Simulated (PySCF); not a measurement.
C4H9 (SMILES [CH2]CCC), doublet, at a GFN2-xTB geometry. Base run: CCSD(T)/3-21G (PySCF).

The PySCF input:
```python
from pyscf import gto, scf, cc

mol = gto.Mole()
mol.atom = '''
    C     0.63730514    1.87005301   -0.01394368
    C     0.72008503    0.40256805   -0.00712874
    C    -0.68096714   -0.25971025    0.00613129
    C    -0.57877676   -1.77827076    0.01306639
    H    -1.57081445   -2.22475477    0.02234213
    H     0.52181633    2.41306263    0.90408459
    H     0.50879020    2.40378407   -0.93567471
    H    -0.03936084   -2.12196574    0.89313671
    H    -0.05185183   -2.13086312   -0.87104236
    H     1.24572605    0.04709417   -0.89755459
    H     1.25830682    0.05605550    0.87930497
    H    -1.23549347    0.07042266   -0.87419063
    H    -1.22299644    0.07932434    0.89084235
'''
mol.basis = '3-21g'
mol.spin = 1
mol.verbose = 4
mol.build()

mf = scf.UHF(mol)
mf.kernel()

mycc = cc.CCSD(mf)
mycc.kernel()
et = mycc.ccsd_t()
print('E(CCSD(T)) = %.10f' % (mycc.e_tot + et))
```

Variants of this job, named by their change:

```tsv
change	ΔE vs base (mEh)	MP2 correlation (Eh)	CC correlation without the perturbative part (Eh)	basis functions	core-seconds (rough)
base	0.000	-0.35242	-0.40419	54	30
method = ccsd	9.069	-0.35242	-0.40419	54	9
frozen = 4	6.290	-0.34584	-0.39800	54	10
method = mp2	60.840	-0.35242	-	54	0.7
frozen = 3	5.259	-0.34691	-0.39901	54	20
cc.level_shift = 0.2	0.000	-0.35242	-0.40419	54	30
cc.conv_tol = 1e-9	0.000	-0.35242	-0.40419	54	30
density fitting = JK and correlation	0.083	-0.35221	-0.40415	54	30
frozen = 5	49.202	-0.31096	-0.35577	54	10
cc.diis_space = 10	0.000	-0.35242	-0.40419	54	20
```

Open shells are given as the SCF converged; they aren't shown to be the lowest states, and a large step between rows can be another state.
